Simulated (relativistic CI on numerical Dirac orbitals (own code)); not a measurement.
Radial parameters of Ac43+

Calculated at this level of theory: Dirac-Coulomb-Breit CI, KLI orbitals optimised for each configuration, model QED, unscaled Slater integrals (own radial code, finite nucleus).

Slater integrals F^k, G^k are unscaled and averaged over j, outside the closed core [Ar] 3d10; ζ comes from projecting the Hamiltonian with its Breit term on Σ l·s of the shell.

- 4s²4p⁶4d⁹4f: ζ(4d) = 145040, F^2(4d,4f) = 300910, F^4(4d,4f) = 195370, G^1(4d,4f) = 302520, G^3(4d,4f) = 210570, G^5(4d,4f) = 155310, ζ(4f) = 29132 cm⁻¹; <r>(4d) = 0.3352, <r^2>(4d) = 0.1286, <r>(4f) = 0.3114, <r^2>(4f) = 0.11 (bohr units).
- 4s²4p⁵4d¹⁰4f: ζ(4p) = 1.2229e+06, F^2(4p,4f) = 305700, G^2(4p,4f) = 239580, G^4(4p,4f) = 176580, ζ(4f) = 29039 cm⁻¹; <r>(4p) = 0.3324, <r^2>(4p) = 0.1254, <r>(4f) = 0.3115, <r^2>(4f) = 0.1101 (bohr units).
- 4s4p⁶4d¹⁰4f: G^3(4s,4f) = 217550, ζ(4f) = 29315 cm⁻¹; <r>(4s) = 0.3179, <r^2>(4s) = 0.1139, <r>(4f) = 0.3114, <r^2>(4f) = 0.11 (bohr units).

Averages of the first 10 configurations, taken without configuration mixing, which lowers the lowest level and can move excited configurations by several eV; other configurations of the list can lie among them:

```
Configuration  Parity  States  Average energy above the lowest level (eV)
   4s²4p⁶4d¹⁰    even       1                                         0.1
  4s²4p⁶4d⁹4f     odd     140                                       302.1
 4s²4p⁵4d¹⁰4f    even      84                                       653.1
  4s4p⁶4d¹⁰4f     odd      28                                       960.2
  4s²4p⁶4d⁹5s    even      20                                       701.8
  4s²4p⁶4d⁹5p     odd      60                                       831.0
  4s²4p⁶4d⁹5d    even     100                                       979.5
 4s²4p⁵4d¹⁰5s     odd      12                                      1053.9
   4p⁶4d¹⁰4f²    even      91                                      1923.8
    4p⁶4d⁹4f³     odd    3640                                      2226.7
```

Time and hardware: the calculation behind this took 3.1 s (wall time) on one thread of Arm Neoverse N1. The host was shared with other jobs, which can slow a run.
